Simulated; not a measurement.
Reactions of ClH$_{5}$O$_{2}$Si$_{2}$, SMILES `O[SiH2]O[SiH2]Cl`.

Isolated molecules relaxed with PBE0-D4/def2-TZVP; ΔE leaves out vibrations. CCSD(T)/CBS adds triple-zeta CCSD(T) − MP2 to the extrapolated MP2 energy (def2 sets, frozen cores). This one scheme is used for every species. DFT in def2-TZVPP. For Ge outer-core shells are correlated without core-valence functions, which leaves a few kJ/mol of doubt a bond. Scalar relativity is left out up to krypton. Each species was taken in one conformer, which may not be the lowest.

```
                                                               reaction  B2PLYP (eV)  PBE0-D4 (eV)  CCSD/CBS(def2) (eV)  CCSD(T)/CBS(def2) (eV)
      `O[SiH2]O[SiH2]Cl` + `NC[SiH3]` → `[SiH3]CN[SiH2]Cl` + `O[SiH2]O`         0.56          0.51                 0.58                    0.56
        `O[SiH2]O[SiH2]Cl` + `[SiH3]S` → `[SiH3]S[SiH2]Cl` + `O[SiH2]O`         0.59          0.43                 0.58                    0.53
 `O[SiH2]O[SiH2]Cl` + `[NH2][AlH2]` → `[AlH2][NH][SiH2]Cl` + `O[SiH2]O`         0.53          0.48                 0.54                    0.52
      `O[SiH2]O[SiH2]Cl` + `C[SiH2]F` → `F[SiH2]C[SiH2]Cl` + `O[SiH2]O`         1.21          1.09                 1.19                    1.17
   `O[SiH2]O[SiH2]Cl` + `[SH][GeH3]` → `Cl[SiH2][S][GeH3]` + `O[SiH2]O`         0.62          0.48                 0.61                    0.56
`O[SiH2]O[SiH2]Cl` + `C=CN[SiH3]` → `C=CN([SiH3])[SiH2]Cl` + `O[SiH2]O`         0.77          0.66                 0.72                    0.67
```

Largest T1 diagnostic: 0.012, for `C=CN[SiH3]`.

Wall-clock times of runs on species here (6 to 14 atoms): PBE0-D4/def2-TZVPP single point (14 runs), 0.9 to 5.5 s each on 2 to 4 threads, plus one NVIDIA H100 GPU for one of the runs; PBE0-D4/def2-TZVP vibrational analysis (11 runs), 27 s to 2.3 min each on 2 to 4 threads, plus one NVIDIA H100 GPU for one of the runs. They ran on various AMD EPYC and Arm Neoverse processors (where recorded). Some hosts and some GPUs were shared, and the program was a development build.
